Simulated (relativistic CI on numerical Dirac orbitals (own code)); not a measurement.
# Radial parameters of Th XVI

Computed by Dirac-Coulomb-Breit CI, orbitals from a KLI potential per configuration, model QED, unscaled Slater integrals (own radial code, finite nucleus).

Slater integrals F^k, G^k are unscaled and averaged over j, outside the closed core [Kr] 4d10; ζ comes from projecting the Hamiltonian with its Breit term on Σ l·s of the shell.

- 4f¹⁴5s²5p⁶5d⁷: F^2(5d,5d) = 121940, F^4(5d,5d) = 83803, ζ(5d) = 24885 cm⁻¹; <r>(5d) = 0.8647, <r^2>(5d) = 0.8404 (bohr units).
- 4f¹⁴5s²5p⁶5d⁶5f: F^2(5d,5d) = 122160, F^4(5d,5d) = 83949, ζ(5d) = 25131, F^2(5d,5f) = 105200, F^4(5d,5f) = 70467, G^1(5d,5f) = 128620, G^3(5d,5f) = 81350, G^5(5d,5f) = 58859, ζ(5f) = 2714 cm⁻¹; <r>(5d) = 0.8627, <r^2>(5d) = 0.8368, <r>(5f) = 1.044, <r^2>(5f) = 1.236 (bohr units).
- 4f¹⁴5s²5p⁵5d⁸: ζ(5p) = 263750, F^2(5d,5d) = 122100, F^4(5d,5d) = 83908, F^2(5p,5d) = 127370, G^1(5p,5d) = 157460, G^3(5p,5d) = 100130, ζ(5d) = 25100 cm⁻¹; <r>(5p) = 0.757, <r^2>(5p) = 0.6419, <r>(5d) = 0.8633, <r^2>(5d) = 0.8378 (bohr units).

Problem. Give the Racah parameters of the d shell in 4f¹⁴5s²5p⁶5d⁷.

Solution. B = F²/49 − 5F⁴/441 = 1539 cm⁻¹ and C = 35F⁴/441 = 6651 cm⁻¹.

In this model ζ of a weakly bound d, f or g electron outside closed shells comes out too small, for d by up to a factor of two or three and at times with the wrong sign; that of an outer p electron is too small as well.

Averages of the first 10 configurations, taken without configuration mixing, which lowers the lowest level and can move excited configurations by several eV; other configurations of the list can lie among them:

| Configuration | Parity | States | Average energy above the lowest level (eV) |
| --- | --- | --- | --- |
| 4f¹⁴5s²5p⁶5d⁷ | even | 120 | 12.0 |
| 4f¹⁴5s²5p⁶5d⁶5f | odd | 2940 | 119.7 |
| 4f¹⁴5s²5p⁵5d⁸ | odd | 270 | 129.7 |
| 4f¹⁴5s²5p⁶5d⁶6s | even | 420 | 91.7 |
| 4f¹⁴5s²5p⁴5d⁹ | even | 150 | 249.3 |
| 4f¹⁴5s²5p⁶5d⁶6p | odd | 1260 | 125.4 |
| 4f¹⁴5s²5p⁶5d⁶5g | even | 3780 | 202.8 |
| 4f¹⁴5s²5p⁶5d⁵6s² | even | 252 | 174.6 |
| 4f¹⁴5s5p⁶5d⁸ | even | 90 | 226.4 |
| 4f¹⁴5s²5p⁶5d⁵5f6s | odd | 7056 | 201.0 |

Time and hardware: the calculation behind this took 2.9 s (wall time) on one thread (processor not recorded).
